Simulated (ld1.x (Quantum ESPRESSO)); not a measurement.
Building the TM semilocal potential for Pb (Z = 82) (PBEsol, scalar-relativistic).

```
Element                 : lead (Pb)
Generator               : ld1.x (Quantum ESPRESSO) 7.5
Type                    : norm-conserving Troullier–Martins (semilocal form)
Functional              : PBEsol
Relativity              : scalar-relativistic
Frozen core             : [Xe]
Valence charge          : 28
Reference configuration : 4f14 5d10 6s1 6p3
Partial waves           : 6s (bound): rc 1.70 bohr; 5d (bound): rc 1.30 bohr; 4f (bound): rc 0.70 bohr; 6p (bound): rc 2.45 bohr
Local potential         : the p channel
Core correction         : none
```

All-electron outer shells of the reference configuration (PBEsol, scalar-relativistic, ld1.x):

```json
{"shell": "5s", "level (eV)": "-146.02", "outermost node (bohr)": "0.45", "outermost maximum (bohr)": "0.79"}
{"shell": "4f", "level (eV)": "-134.77", "outermost node (bohr)": "–", "outermost maximum (bohr)": "0.35"}
{"shell": "5p", "level (eV)": "-87.63", "outermost node (bohr)": "0.49", "outermost maximum (bohr)": "0.88"}
{"shell": "5d", "level (eV)": "-22.86", "outermost node (bohr)": "0.52", "outermost maximum (bohr)": "1.07"}
{"shell": "6s", "level (eV)": "-13.21", "outermost node (bohr)": "1.01", "outermost maximum (bohr)": "1.95"}
{"shell": "6p", "level (eV)": "-4.25", "outermost node (bohr)": "1.18", "outermost maximum (bohr)": "2.60"}
```

Calculated quality:

```json
{
 "Largest excitation error": "-26 meV (all-electron minus pseudo) for 4f14 5d10 6s1 6p0, out of 7 test configurations"
}
```

A Bessel basis up to 400 Ry misses an occupied level by 1.00 Ry, so cutoffs and ghosts were not judged.

Generation and tests took about 4.1 s on one core of a shared server CPU.
